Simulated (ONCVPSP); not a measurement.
Pseudopotential generation for phosphorus (P): ONCV, PBE, scalar-relativistic.

- Element: phosphorus (P)
- Generator: ONCVPSP 4.0.1
- Type: optimised norm-conserving Vanderbilt (ONCV)
- Functional: PBE
- Relativity: scalar-relativistic
- Frozen core: [Ne]
- Valence charge: 5
- Reference configuration: 3s1 3p4
- Partial waves: 3s: rc 1.55 bohr, ncon 4, nbas 8, qcut 5 1/bohr, 1 projector; 3p: rc 0.60 bohr, ncon 4, nbas 7, qcut 11.3 1/bohr, 2 projectors, debl 2.1 Ha
- Local potential: polynomial inside 0.45 bohr (lpopt 1, dvloc0 -1 Ha)
- Core correction: Teter function, fcfact 3, rcfact 1.55

All-electron outer shells of the reference configuration (PBE, scalar-relativistic, ld1.x):

| shell | level (eV) | outermost node (bohr) | outermost maximum (bohr) |
| --- | --- | --- | --- |
| 2s | -175.53 | 0.14 | 0.42 |
| 2p | -126.02 | – | 0.36 |
| 3s | -14.68 | 0.65 | 1.58 |
| 3p | -6.07 | 0.64 | 1.81 |

Task: Does the generator finish with these settings?

Result: No. ONCVPSP 4.0.1 stopped with "oncvpsp: lschvkbb ERROR 2 1 100": the bound-state solver with the separable projectors failed. The 3p radius of 0.60 bohr lies inside the outermost node of the all-electron wave at 0.64 bohr.

Run time: the ONCVPSP run behind this lasted 1.2 s of wall time on one thread (processor not recorded).
